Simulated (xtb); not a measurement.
The xtb input:
```
$ xtb mol.xyz --gfn 2 --opt vtight --json

# file mol.xyz
3

C      0.00161267     0.44378034     0.03080245
H     -0.90146222    -0.22314669    -0.02558941
H      0.83650753    -0.21771535    -0.04377992
```

Question: What does this run give for the dipole moment, total energy at the end of the optimisation, HOMO-LUMO gap?

Answer: 
The dipole moment comes out as 1.76 D. The total energy at the end of the optimisation is -2.967481 Ha and the HOMO-LUMO gap is 0.95 eV. With no `--uhf` given, xtb runs CH2 as a closed-shell singlet, so these values are for singlet methylene, not for its triplet ground state.
